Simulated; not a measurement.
Reactions of `C[SiH](F)CO`.

Calculated with an electronic-structure code (gas phase, PBE0-D4/def2-TZVP geometries, no zero-point term in ΔE). CBS: MP2 limit from def2 TZ/QZ plus the TZ coupled-cluster correction, frozen cores. This one scheme is used for every species. Functionals use def2-TZVPP. Triplets are unrestricted, without spin–orbit coupling. def2 core potentials past Kr. For Sn outer-core shells are correlated without core-valence functions, which leaves a few kJ/mol of doubt a bond. Each species was taken in one conformer, which may not be the lowest.

```
                                                  reaction  PBE-D4 (kJ/mol)  HF/CBS(def2) (kJ/mol)  r2SCAN-D4 (kJ/mol)  PBE0-D4 (kJ/mol)  CCSD(T)/CBS(def2) (kJ/mol)
                 `C[SiH](F)CO` + H₂S → `C[SiH](S)CO` + H–F               60                    105                  74                62                          71
`C[SiH](F)CO` + `C[NH][SnH3]` → `C[SiH](F)[SnH3]` + `CNCO`              -20                    -12                 -13               -22                          -7
                    `C[SiH](F)CO` + H₂ → `OC[SiH2]F` + CH₄              -13                    -39                 -13               -16                         -16
        `C[SiH](F)CO` + `N=C=O` → `C[SiH](F)N=C=O` + CH₃OH             -106                   -147                -117              -115                        -121
           `C[SiH](F)CO` → `[CH2]` (triplet) + `OC[SiH2]F`              494                    335                 469               486                         487
                `C[SiH](F)CO` + `PS` → `OCSP` + `C[SiH2]F`               18                     24                  20                20                          21
```

Largest T1 diagnostic: 0.018, for `N=C=O`.

Wall-clock times of runs on species here (2 to 13 atoms): PBE-D4/def2-TZVPP single point (17 runs), 0.1 to 6 s each; PBE0-D4/def2-TZVP vibrational analysis (14 runs), 0.15 s to 4.5 min each. They ran on 2 to 4 threads of various AMD EPYC, Arm Neoverse and Intel Xeon processors (where recorded). Some hosts were shared, so the times are rough. The program was a development build.
